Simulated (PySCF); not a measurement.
Someone meant to run B3LYP/STO-3G (PySCF) on C$_{7}$H$_{15}$, charge +1, singlet, at a GFN2-xTB geometry (a state made from the parent by changing its charge).

Input for PySCF:
```python
from pyscf import gto, scf, dft

mol = gto.Mole()
mol.atom = '''
C     5.53985538   -1.57197620    1.91337610
C     4.28750283   -0.43837770   -0.42498937
C     2.38017200    1.45461313    0.01082804
C     0.20014925    1.83940298   -1.52852752
C    -1.62898264    0.13545434    0.11189053
C    -4.31184082    0.41699477   -0.95926211
C    -6.08888275   -1.27992294    0.53626941
H     4.21693265   -2.79706108    2.89825398
H     6.16957609   -0.11218306    3.21289741
H     7.16567445   -2.69796178    1.36844030
H     3.69669530   -1.88011078   -1.78345403
H     5.75116352    0.68354552   -1.42019763
H     2.56303615    2.58608179    1.71499524
H    -0.54384479    3.75536784   -1.52628697
H     0.31247307    1.06687661   -3.42997017
H    -1.63704637    0.72746972    2.08535373
H    -1.04595302   -1.83568077    0.00020813
H    -4.92469155    2.37756782   -0.81243141
H    -4.32621446   -0.12367556   -2.94684680
H    -6.14191725   -0.74651461    2.51879770
H    -7.98568110   -1.08744407   -0.23120824
H    -5.53804183   -3.25340839    0.39393879
'''
mol.basis = 'sto-3g'
mol.charge = 1
mol.verbose = 4
mol.build()

mf = dft.RKS(mol)
mf.xc = 'b3lyp'
mf.kernel()
```

It wrote (shortened):

```
cycle= 29 E= -227.728683325948  delta_E= -7.09  |g|= 1.38  |ddm|=   11
  HOMO = -0.223666909445689  LUMO = 0.025169215334703  gap/eV = 6.77118
cycle= 30 E= -220.32120576058  delta_E= 7.41  |g|= 1.23  |ddm|= 13.1
  HOMO = -0.185637074069246  LUMO = -0.149727252394018  gap/eV = 0.97716
cycle= 31 E= -241.871379099008  delta_E= -21.6  |g|= 2.07  |ddm|= 12.3
  HOMO = -0.139163878216811  LUMO = -0.137664897179226  gap/eV = 0.04079
cycle= 32 E= -251.638872076464  delta_E= -9.77  |g|= 2.65  |ddm|= 4.42
  HOMO = -0.151659327107316  LUMO = -0.121247292102298  gap/eV = 0.82755
cycle= 33 E= -249.747235459616  delta_E= 1.89  |g|= 2.62  |ddm|= 3.73
  HOMO = -0.150653385656634  LUMO = -0.131607000466279  gap/eV = 0.51828
cycle= 34 E= -247.112216798516  delta_E= 2.64  |g|=  2.3  |ddm|= 4.31
  HOMO = -0.206228354019709  LUMO = -0.188891237091535  gap/eV = 0.47177
cycle= 35 E= -240.099988879101  delta_E= 7.01  |g|= 3.21  |ddm|= 4.37
  HOMO = -0.168582336937479  LUMO = -0.165974024700279  gap/eV = 0.07098
cycle= 36 E= -234.05772901641  delta_E= 6.04  |g|= 3.66  |ddm|= 6.11
  HOMO = -0.194882140991397  LUMO = -0.183117791504425  gap/eV = 0.32012
cycle= 37 E= -246.030912824215  delta_E=  -12  |g|= 2.92  |ddm|= 5.82
  HOMO = -0.192517860386129  LUMO = -0.185057843983665  gap/eV = 0.20300
cycle= 38 E= -223.026910762532  delta_E=   23  |g|= 0.919  |ddm|= 7.14
  HOMO = 0.557425048451595  LUMO = 0.840331612509738  gap/eV = 7.69828
cycle= 39 E= -219.709232615685  delta_E= 3.32  |g|= 1.06  |ddm|= 13.5
  HOMO = -0.163691999625469  LUMO = -0.156329557493789  gap/eV = 0.20034
cycle= 40 E= -242.36077536523  delta_E= -22.7  |g|= 3.13  |ddm|= 6.92
  HOMO = -0.159037893598268  LUMO = -0.144816419474053  gap/eV = 0.38699
cycle= 41 E= -253.313623344056  delta_E=  -11  |g|= 2.88  |ddm|= 5.08
  HOMO = -0.157466047439966  LUMO = -0.136030482529683  gap/eV = 0.58329
cycle= 42 E= -253.842001248048  delta_E= -0.528  |g|= 2.97  |ddm|= 3.31
  HOMO = -0.154289235572041  LUMO = -0.130783423273989  gap/eV = 0.63963
cycle= 43 E= -253.520825621535  delta_E= 0.321  |g|= 3.06  |ddm|= 0.361
  HOMO = -0.146043850471698  LUMO = -0.133351247208957  gap/eV = 0.34538
cycle= 44 E= -253.58159791463  delta_E= -0.0608  |g|= 3.05  |ddm|= 0.281
  HOMO = -0.150351292006537  LUMO = -0.13557220683313  gap/eV = 0.40216
cycle= 45 E= -253.25950490468  delta_E= 0.322  |g|= 3.14  |ddm|= 0.636
  HOMO = -0.142697854244931  LUMO = -0.13964189690731  gap/eV = 0.08316
cycle= 46 E= -252.653513511468  delta_E= 0.606  |g|= 3.27  |ddm|= 0.569
  HOMO = -1.30276832867398  LUMO = -1.26769508748687  gap/eV = 0.95439
cycle= 47 E= -220.492101879947  delta_E= 32.2  |g|= 1.47  |ddm|=   11
  HOMO = 0.353472276573414  LUMO = 0.374098273491045  gap/eV = 0.56126
cycle= 48 E= -218.582569780363  delta_E= 1.91  |g|= 1.11  |ddm|= 13.7
  HOMO = -0.1872601257977  LUMO = -0.182264870977275  gap/eV = 0.13593
cycle= 49 E= -239.68602498933  delta_E= -21.1  |g|= 4.71  |ddm|= 12.5
  HOMO = -0.2002917845901  LUMO = -0.187636168279821  gap/eV = 0.34438
cycle= 50 E= -244.854604888751  delta_E= -5.17  |g|= 3.37  |ddm|= 3.24
SCF not converged.
SCF energy = -244.854604888751
```

Question: Why isn't this the intended calculation, and what should change?

Answer: Coordinates in bohr were typed where the program reads ångström. The run doesn't converge: `SCF not converged.`. Mend: convert the coordinates to ångström or declare the unit.
```diff
 mol.atom = '''
-C     5.53985538   -1.57197620    1.91337610
-C     4.28750283   -0.43837770   -0.42498937
-C     2.38017200    1.45461313    0.01082804
-C     0.20014925    1.83940298   -1.52852752
-C    -1.62898264    0.13545434    0.11189053
-C    -4.31184082    0.41699477   -0.95926211
-C    -6.08888275   -1.27992294    0.53626941
-H     4.21693265   -2.79706108    2.89825398
-H     6.16957609   -0.11218306    3.21289741
-H     7.16567445   -2.69796178    1.36844030
-H     3.69669530   -1.88011078   -1.78345403
-H     5.75116352    0.68354552   -1.42019763
-H     2.56303615    2.58608179    1.71499524
-H    -0.54384479    3.75536784   -1.52628697
-H     0.31247307    1.06687661   -3.42997017
-H    -1.63704637    0.72746972    2.08535373
-H    -1.04595302   -1.83568077    0.00020813
-H    -4.92469155    2.37756782   -0.81243141
-H    -4.32621446   -0.12367556   -2.94684680
-H    -6.14191725   -0.74651461    2.51879770
-H    -7.98568110   -1.08744407   -0.23120824
-H    -5.53804183   -3.25340839    0.39393879
+    C     2.93156522   -0.83185398    1.01251503
+    C     2.26884879   -0.23197949   -0.22489469
+    C     1.25953278    0.76974812    0.00572995
+    C     0.10591442    0.97337014   -0.80886193
+    C    -0.86202049    0.07167935    0.05920992
+    C    -2.28172790    0.22066413   -0.50761965
+    C    -3.22209799   -0.67730605    0.28378155
+    H     2.23150466   -1.48014098    1.53368996
+    H     3.26479907   -0.05936472    1.70019209
+    H     3.79191162   -1.42769989    0.72414742
+    H     1.95620691   -0.99491178   -0.94376323
+    H     3.04338467    0.36171671   -0.75153622
+    H     1.35630032    1.36849555    0.90753640
+    H    -0.28779027    1.98725508   -0.80767628
+    H     0.16535363    0.56456679   -1.81506205
+    H    -0.86628763    0.38496040    1.10352167
+    H    -0.55349450   -0.97140043    0.00011014
+    H    -2.60603454    1.25815471   -0.42992019
+    H    -2.28933410   -0.06544629   -1.55940417
+    H    -3.25016264   -0.39503852    1.33289034
+    H    -4.22584045   -0.57545062   -0.12235013
+    H    -2.93060553   -1.72162958    0.20846343
 '''
```
The mended run converges to -272.22559 Eh.
